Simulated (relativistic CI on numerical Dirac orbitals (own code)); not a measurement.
## Po12+: q coefficients

These numbers are calculated, not measured: Dirac-Coulomb-Breit CI, separate exchange-only KLI orbitals for each configuration, derivatives by finite differences, unscaled Slater integrals, QED left out (own radial code, finite nucleus).

CI space (outside the closed core [Kr] 4d10 4f14): 5s2 5p6 5d4, 5s2 5p6 5d3 5f, 5s2 5p6 5d3 6s, 5s2 5p5 5d5, 5s2 5p6 5d2 6s2, 5s 5p6 5d5, 5s2 5p6 5d3 6d, 5s2 5p6 5d2 6p2. Levels of other configurations are missing.

With x = (α/α₀)² − 1 an excitation energy changes as ω = ω₀ + qx; K = 2q/ω₀ is the relative enhancement. Terms are leading LS components, so labels can repeat.

Lowest level 5s2 5p6 5d4 3P_0.

```csv
Level,ω₀ (cm⁻¹),q (cm⁻¹)
5s2 5p6 5d4 5D_1,22968.5,33730
5s2 5p6 5d4 5D_2,36606.5,45350
5s2 5p6 5d4 3F_4,42468.6,35270
5s2 5p6 5d4 5D_3,43528.1,45390
5s2 5p6 5d4 5D_0,61394.9,63100
5s2 5p6 5d4 3H_4,65297.1,66200
5s2 5p6 5d4 3G_3,69738.5,60180
5s2 5p6 5d4 3F_2,69748.3,54380
5s2 5p6 5d4 3H_5,76201.1,65050
5s2 5p6 5d4 3P_1,77985.6,67460
5s2 5p6 5d4 3H_6,81384.2,66030
5s2 5p6 5d4 3G_4,86588.9,67410
5s2 5p6 5d4 3D_2,87807.3,67020
```

At this charge energies of transitions that change n are usually good to better than 1 %, and those within a shell (Δn = 0) to a few per cent. Terms inside the open d or f shell come out too wide with unscaled integrals, by 10 to 20 % near the neutral atom and by less at high charge. Levels and lines within the n = 5 or 6 shells can be off by up to 10 % or somewhat more, and those that change n by about 2 %, since core polarisation is missing.

Which transition from the lowest level has the largest |K|?

5s2 5p6 5d4 5D_1 at 22968.5 cm⁻¹, K = 2.94.
